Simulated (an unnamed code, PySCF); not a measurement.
CHF2NOSi (SMILES O=C=N[SiH](F)F), singlet, geometry from GFN2-xTB. Base run: PySCF with CASSCF(4,4)/6-31G.

PySCF was given this input:
```python
from pyscf import gto, scf, mcscf
import numpy

mol = gto.M(
    atom='''
Si   -0.91534223    0.04098128    0.29619602
F    -1.49995790   -1.32647059   -0.25883094
F    -1.54759948    1.14517424   -0.65198762
N     0.75468721    0.03033632   -0.02408388
C     1.93368221    0.03889771    0.13235914
O     3.08084842    0.04533830    0.21981916
H    -1.28888330    0.24948239    1.66650178
''',
    basis='6-31g',
    verbose=4,
)

mf = scf.RHF(mol)
mf.kernel()
mc = mcscf.CASSCF(mf, 4, 4)
mc.fix_spin_(ss=0.0)
mc.kernel()
occ = numpy.linalg.eigvalsh(mc.fcisolver.make_rdm1(mc.ci, mc.ncas, mc.nelecas))[::-1]
ss = mc.fcisolver.spin_square(mc.ci, mc.ncas, mc.nelecas)[0]
print('natural occupations', occ.round(4), ' <S^2>', round(ss, 4))
```

Programs used: unnamed code, PySCF; a row that names a program was run with it.

Each row names what was changed in the base input (with any setting that the change needs).

```tsv
change	ΔE vs base (kcal/mol)	natural occupations	<S^2> of the state
base	0.000	1.96 1.96 0.04 0.04	0.00
code = unnamed; correction = SC-NEVPT2, all electrons	-333.9	-	-
orbitals = fixed (CASCI); correction = SC-NEVPT2	-344.8	2.00 2.00 0.00 0.00	0.00
active space = 8 electrons, 9 orbitals	-31.70	1.99 1.98 1.96 1.96 0.04 0.04 0.02 0.01 0.00	0.00
code = unnamed	0.022	-	-
correction = SC-NEVPT2	-333.9	1.96 1.96 0.04 0.04	0.00
active space = 6 electrons, 7 orbitals	-10.42	1.98 1.96 1.96 0.04 0.04 0.02 0.00	0.00
active space = 6 electrons, 6 orbitals	-30.02	1.98 1.96 1.96 0.04 0.04 0.02	0.00
conv_tol = 1e-5	0.000	1.96 1.96 0.04 0.04	0.00
start = MP2 natural orbitals	0.000	1.96 1.96 0.04 0.04	0.00
solver = newton	0.000	1.96 1.96 0.04 0.04	0.00
```

Active orbitals are taken around the Fermi level unless the row says otherwise; CASSCF can end in different local minima, and two programs can end on different orbitals. State-averaged rows give the lowest state.
